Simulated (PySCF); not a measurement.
A species of formula C4H3F3N2S has this rotational fingerprint, computed with PBE0/pcSseg-1 in PySCF (dipole) on a GFN2-xTB geometry, gas phase:

* Rotational constants: A = 2384, B = 740.5, C = 626.6 MHz
* Dipole components: |μa| = 4.77 D, |μb| = 0.25 D, |μc| = 0.56 D
* Inertial defect: -87.91 u·Å²
* κ: -0.87

**Question.** Which structure is it? (One computed conformer of each.)
A. `Nc1nc(C(F)(F)F)cs1`
B. `CC1=NN=C(C(F)(F)F)S1`

**Answer.** A. It is Nc1nc(C(F)(F)F)cs1, an asymmetric top. The candidates at the same level (rigid rotor, commonest isotopes):

| SMILES | A (MHz) | B (MHz) | C (MHz) | μa (D) | μb (D) | μc (D) | Δ (u·Å²) | point group | rotor |
| --- | --- | --- | --- | --- | --- | --- | --- | --- | --- |
| Cc1nnc(C(F)(F)F)s1 | 2769 | 746.9 | 657.8 | 3.32 | 2.82 | 0.00 | -90.86 | Cs | near-prolate asymmetric top |
| Nc1nc(C(F)(F)F)cs1 | 2384 | 740.5 | 626.6 | 4.77 | 0.25 | 0.56 | -87.91 | near Cs | asymmetric top |

`Cc1nnc(C(F)(F)F)s1` has A 16 % too high. No structure here is proved a minimum.

Shape of the structure used: `[NH2:1][c:2]1[n:3][c:4]([C:5]([F:6])([F:7])[F:8])[cH:9][s:10]1`: N3–C4–C5–F6 60°, H–N1–C2–N3 12°, H–N1–C2–N3 166°.

Timing: of two timed runs behind this (PBE0/pcSseg-1 NMR shielding; inputs of 13 atoms), the shorter took 28 s of wall time and the longer 43 s, on one thread of Arm Neoverse V2 (where recorded). Some hosts were shared, so the times are rough.
